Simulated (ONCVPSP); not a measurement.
## aluminium (Al) ONCV: all-electron and pseudo phase curves

- Element: aluminium
- Generator: ONCVPSP 4.0.1
- Type: optimised norm-conserving Vanderbilt (ONCV)
- Functional: LDA (Perdew-Zunger)
- Relativity: non-relativistic
- Frozen core: [Ne]
- Valence charge: 3
- Reference configuration: 3s2 3p0.5 (charge +0.5)
- Partial waves: 3s: rc 1.65 bohr, ncon 4, nbas 7, qcut 4.7 1/bohr, 2 projectors, debl 3.2 Ha; 3p: rc 1.65 bohr, ncon 4, nbas 8, qcut 4 1/bohr, 1 projector
- Local potential: polynomial inside 1.60 bohr (lpopt 5, dvloc0 3 Ha)
- Core correction: Teter function, fcfact 4, rcfact 1.35

The phase is arctan(r·R′/R) of the radial function R(r), unwrapped; energies in Ha, scanned from -2 to 5 Ha. A pole is an energy at which the radial function vanishes at the test radius. The pseudo phase is shifted by a multiple of π to meet the all-electron one at the reference energy, and phase errors are pseudo minus all-electron; the curves can meet again beyond the range given. Levels narrower than the energy grid can be missing from the lists of poles.

Problem. For each channel, where are the poles, and over which energies does the pseudopotential scatter like the atom?

Solution.

| channel | radius (bohr) | reference energy (Ha) | poles, all-electron | poles, pseudo | unbroken range about the reference energy with phases within 0.05 rad | phase error 1 Ha above the reference energy (rad) |
| --- | --- | --- | --- | --- | --- | --- |
| s | 1.68 | -0.41 | 2.87 | -1.48, 2.87 | above -1.2 | +0.003 |
| p | 1.68 | -0.21 | 3.16 | 2.65 | -1.6 to 2.3 | -0.037 |

Note: ghosts flagged at negative energy: s at -40.6 eV; no localised positive-energy state flagged. A true bound ghost makes a file unfit for plane-wave use.

Phases in the p channel:

```tsv
E (Ha)	all-electron	pseudo
-1.98	1.198	1.125
-1.80	1.153	1.094
-1.62	1.106	1.058
-1.44	1.054	1.013
-1.26	0.992	0.958
-1.08	0.917	0.890
-0.90	0.823	0.802
-0.72	0.702	0.687
-0.54	0.542	0.535
-0.36	0.336	0.334
-0.18	0.082	0.082
0.00	-0.199	-0.204
0.18	-0.469	-0.484
0.36	-0.697	-0.721
0.54	-0.875	-0.907
0.72	-1.011	-1.047
0.90	-1.115	-1.154
1.08	-1.196	-1.237
1.26	-1.261	-1.303
1.44	-1.313	-1.357
1.62	-1.357	-1.402
1.80	-1.394	-1.440
1.98	-1.426	-1.473
2.16	-1.454	-1.503
2.34	-1.479	-1.530
2.52	-1.502	-1.554
2.70	-1.523	-1.578
2.88	-1.542	-1.600
3.06	-1.561	-1.622
3.24	-1.579	-1.644
3.42	-1.596	-1.666
3.60	-1.614	-1.689
3.78	-1.631	-1.713
3.96	-1.649	-1.740
4.14	-1.668	-1.769
4.32	-1.687	-1.802
4.50	-1.709	-1.841
4.68	-1.732	-1.889
4.86	-1.759	-1.947
```

The ONCVPSP run behind this took 1.7 s on one thread (processor not recorded).
